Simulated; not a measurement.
The gradient vanishes at this geometry of [BI2]+ (point group D∞h).

```xyz
3

I     -1.9775    -0.0539     0.0278
B      0.0000     0.0002     0.0000
I      1.9775     0.0537    -0.0278
```
Charge +1, spin multiplicity 1.

Is this stationary point a minimum or a saddle point for PBE/def2-TZVP with def2 ECPs, restricted as run? Give the evidence from the Hessian.

Minimum. Modes (cm⁻¹): 224, 224, 225, 1083.
